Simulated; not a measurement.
Sn3+, 47 electrons, occupied as [Kr] 4d9 5s1 6s1 (not the ground configuration).

Calculated with a radial shooting solver on a logarithmic mesh with Libxc functionals: Dirac Kohn-Sham, XLYP, spin-unpolarised, spherical densities, point nucleus; open shells fill j = l - 1/2 first.

Energy parts (eV):
| part | energy |
|---|---|
| total | -168076.086 |
| kinetic | 177002.465 |
| electron-nucleus | -406044.298 |
| Hartree | 65456.248 |
| exchange-correlation | -4490.501 |

Orbitals (lengths in bohr, moments of r in powers of bohr):
orbital  occ.  eigenvalue (eV)      <r^4>      <r>
1s1/2       2        -29045.42  3.404e-06  0.02905
2s1/2       2        -4420.043  0.0005910   0.1251
2p1/2       2        -4131.747  0.0003809   0.1058
2p3/2       4        -3900.956  0.0004478   0.1112
3s1/2       2        -887.0773    0.02646   0.3391
3p1/2       2        -769.9943    0.02567   0.3298
3p3/2       4        -727.8432    0.02914   0.3411
3d3/2       4        -520.8927    0.02488   0.3124
3d5/2       6        -512.1884    0.02589   0.3160
4s1/2       2        -175.0769     0.8314   0.8139
4p1/2       2        -135.9014      1.081   0.8578
4p3/2       4        -128.1563      1.232   0.8862
4d3/2       4         -66.2282      2.814    1.044
4d5/2       5         -65.1015      2.943    1.055
5s1/2       1         -42.0898      30.32    2.021
5p1/2       0         -32.6842      51.05    2.290
5p3/2       0         -31.6364      56.90    2.355
5d3/2       0         -19.1088      196.3    3.195
5d5/2       0         -18.9854      201.5    3.217
6s1/2       1         -17.6888      515.5    4.180
7s1/2       0          -9.3700       4169    7.089

The highest occupied level is 6s1/2 at -17.689 eV. The configuration is held as typed, so some empty levels lie below it. The density falls to 0.001 e/bohr^3 at r = 4.79 bohr.

Run on one thread of a shared host, so times are rough (Intel(R) Xeon(R) Platinum 8488C): 0.16 s of CPU time, 0.18 s wall, 15 iterations on 2585 mesh points.
